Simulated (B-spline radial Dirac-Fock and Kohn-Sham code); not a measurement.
# Binding energies of Am at several levels of theory

System: neutral americium, [Rn] 5f5 6d2 7s2 (not the ground configuration).

The density-functional columns are spherical, spin-unpolarised Dirac-Kohn-Sham results without Breit or QED terms: −ε is minus the orbital energy of the initial state and ΔSCF the difference of two total energies. The reference in the last column comes from relaxed Dirac-Fock hole states (ΔSCF) with Breit and QED corrections and a finite nucleus. All numbers are from an atomic code on a B-spline grid, in eV; a selection of levels is shown. The Kohn-Sham columns are given as differences from the reference. For the 1s level of heavy atoms much of the gap between ΔSCF and the reference is the Breit and QED part, -824.5 eV here; for other levels the error of the functional can be larger.

```tsv
level	LDA −ε − DF	LDA ΔSCF − DF	Dirac-Fock
K (1s)	+12.3	+823.3	124983.3
L1 (2s)	-184.6	-29.0	23827.4
L2 (2p1/2)	-105.2	+100.7	22964.5
L3 (2p3/2)	-154.0	+1.7	18524.0
M1 (3s)	-118.9	-72.7	6155.2
M2 (3p1/2)	-92.7	-42.2	5764.3
M3 (3p3/2)	-95.2	-52.8	4723.9
M4 (3d3/2)	-69.9	-18.1	4114.1
M5 (3d5/2)	-73.2	-24.1	3909.4
N1 (4s)	-70.9	-51.1	1642.9
N2 (4p1/2)	-59.6	-39.7	1464.4
N3 (4p3/2)	-58.2	-40.4	1186.3
N4 (4d3/2)	-42.9	-25.0	903.0
N5 (4d5/2)	-42.7	-25.3	852.4
N6 (4f5/2)	-21.1	-2.7	477.5
N7 (4f7/2)	-21.5	-3.4	464.5
O1 (5s)	-26.9	-17.3	387.5
O2 (5p1/2)	-20.8	-11.6	314.4
O3 (5p3/2)	-21.9	-13.5	246.8
O4 (5d3/2)	-10.5	-2.8	136.5
O5 (5d5/2)	-10.6	-3.1	126.3
O6,7 (5f)	-3.3	+2.5	12.90
P1 (6s)	-8.3	-2.9	65.21
P2 (6p1/2)	-4.5	+0.5	41.21
P3 (6p3/2)	-4.2	+0.3	29.25
P4,5 (6d)	-2.2	+1.2	5.30
Q1 (7s)	-0.9	+1.8	5.91
```

Values without a named source are computed, but for edge energies of neutral atoms, which are taken from tables.
